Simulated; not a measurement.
Values are calculated unless marked as measured or tabulated.
S, 16 electrons, occupied as [Ne] 3s2 3p4 (the NIST ground configuration).

Code: a radial shooting solver on a logarithmic mesh with Libxc functionals. Model: scalar-relativistic Kohn-Sham, PBE, spin-polarised, spherical densities, finite nucleus; open shells are filled with parallel spins first; Fermi nuclear charge, rms radius 3.2611 fm.

Energy parts (hartree):
total: -399.07678
kinetic: 400.59953
electron-nucleus: -951.54632
Hartree: 177.37427
exchange-correlation: -25.50425

Orbitals (lengths in bohr, moments of r in powers of bohr):
orbital  occ.  eigenvalue (hartree)   <1/r>
1s up       1             -88.41358   15.66
1s down     1             -88.40416   15.66
2s up       1              -7.77785   3.064
2s down     1              -7.76878   3.064
2p up       3              -5.75094   2.958
2p down     3              -5.73827   2.958
3s up       1              -0.66153  0.8131
3s down     1              -0.59268  0.8113
3p up       3              -0.28258  0.6667
3p down     1              -0.21965  0.6499

The highest occupied level is 3p down at -5.977 eV. The density falls to 0.001 e/bohr^3 at r = 4.07 bohr. Spin moment in Bohr magnetons: 2. Summed over all electrons, <r^2> = 29.24 bohr^2, which gives a Langevin (diamagnetic) susceptibility term of -23.2 x 10^-6 cm^3/mol. For comparison, the ionisation energy in NIST's Atomic Spectra Database is 10.360 eV (measured). In exact Kohn-Sham theory the highest level is minus the ionisation energy, but local and semilocal functionals leave it too shallow, through self-interaction and a potential that decays too fast; potentials with the right tail come closer. The spin density at the nucleus is -0.1103 e/bohr^3 (1s -0.1824, 2s 0.0975, 3s -0.0254). The electron density at the nucleus is 2956 e/bohr^3 (large components only).

Time and hardware: the calculation behind this took 0.14 s of wall time on one thread (processor not recorded).
